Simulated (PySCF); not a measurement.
Job file and geometry (Å, from GFN2-xTB) of an NMR shielding run on `N#C/[C]([GeH3])=C\NC=O`, C4H6GeN2O, GIAO PBE0/pcSseg-1 NMR shielding, non-relativistic, gas phase in PySCF 2.14.0, density-fitted response routines; density fitting, a coarse starting grid and PySCF grid level 2 are the driver's defaults:

```
$ OMP_NUM_THREADS=1 python probes_run.py task.json out

{"job": {"kind": "nmr", "xc": "PBE0", "basis": "pcSseg-1"}, "charge": 0, "multiplicity": 1}
N     -0.465061     2.961781     0.191522
C     -0.577455     1.819523     0.248353
C     -0.718571     0.425706     0.316426
Ge    -2.530032    -0.295102     0.462573
C      0.369418    -0.364435     0.290436
N      1.662184     0.094990     0.200652
C      2.742358    -0.743026     0.188830
O      2.680638    -1.939512     0.249502
H     -2.434725    -1.777921     0.344370
H     -3.125082     0.082889     1.778513
H     -3.388975     0.264425    -0.620954
H      0.293801    -1.443066     0.340503
H      1.800360     1.096960     0.150431
H      3.690464    -0.183685     0.116700
```

Task: What does the program print?

Result: 
```
coarse grid: 58392 points
cycle   1  E = -2416.6279862110  dE =  7.379e-01  |g| = 1.212e+00  |ddm| = 3.753e+00
cycle   2  E = -2415.9233402127  dE =  7.046e-01  |g| = 2.183e+00  |ddm| = 2.733e+00
cycle   3  E = -2416.7986071726  dE = -8.753e-01  |g| = 4.373e-01  |ddm| = 2.231e+00
cycle   4  E = -2416.8299855349  dE = -3.138e-02  |g| = 1.098e-01  |ddm| = 3.414e-01
cycle   5  E = -2416.8310200370  dE = -1.035e-03  |g| = 6.010e-02  |ddm| = 1.077e-01
cycle   6  E = -2416.8317423537  dE = -7.223e-04  |g| = 1.322e-02  |ddm| = 5.001e-02
cycle   7  E = -2416.8317747624  dE = -3.241e-05  |g| = 4.392e-03  |ddm| = 1.175e-02
cycle   8  E = -2416.8317784850  dE = -3.723e-06  |g| = 8.586e-04  |ddm| = 3.173e-03
final grid: 123296 points
cycle   9  E = -2416.8317966564  dE =  2.391e-07  |g| = 1.527e-03  |ddm| = 2.761e-03
cycle  10  E = -2416.8317953085  dE =  1.348e-06  |g| = 3.089e-03  |ddm| = 3.223e-03
cycle  11  E = -2416.8317970605  dE = -1.752e-06  |g| = 2.802e-04  |ddm| = 2.264e-03
cycle  12  E = -2416.8317970744  dE = -1.390e-08  |g| = 6.092e-05  |ddm| = 2.120e-04
cycle  13  E = -2416.8317970751  dE = -7.203e-10  |g| = 1.699e-05  |ddm| = 5.303e-05
converged SCF energy = -2416.8317970751

GIAO shielding tensors (ppm)
atom      isotropic    diamagn.    paramagn.     s11        s22        s33       span
  0 N      -61.294     342.389    -403.683   -211.298   -172.954    200.370    411.668
  1 C       66.249     260.240    -193.992    -50.929    -48.010    297.685    348.614
  2 C      105.667     263.902    -158.235     34.596    111.576    170.829    136.234
  3 Ge    1538.245    2752.948   -1214.702   1466.931   1484.958   1662.847    195.916
  4 C       35.944     252.649    -216.704    -89.407     43.613    153.627    243.034
  5 N       87.943     331.415    -243.471    -39.167    151.294    151.703    190.870
  6 C       27.910     241.545    -213.635    -74.553     64.779     93.504    168.058
  7 O     -124.823     401.192    -526.015   -467.048   -262.532    355.111    822.160
  8 H       27.831      28.293      -0.463     20.855     23.478     39.160     18.305
  9 H       27.528      27.489       0.039     20.909     22.616     39.060     18.151
 10 H       27.549      27.712      -0.163     20.854     22.762     39.032     18.179
 11 H       23.803      33.631      -9.828     19.201     21.966     30.243     11.043
 12 H       24.135      35.667     -11.532     20.373     23.954     28.079      7.706
 13 H       23.478      24.645      -1.167     19.461     23.849     27.123      7.662
```

Relativistic effects, spin–orbit coupling among them, are left out; they matter for Ge and for the light atoms bonded to it.

Size and cost of the density-fitted run: 190 basis functions, 71 s wall time on 1 thread of an Arm Neoverse N1, shared host; peak memory 0.98 GiB.
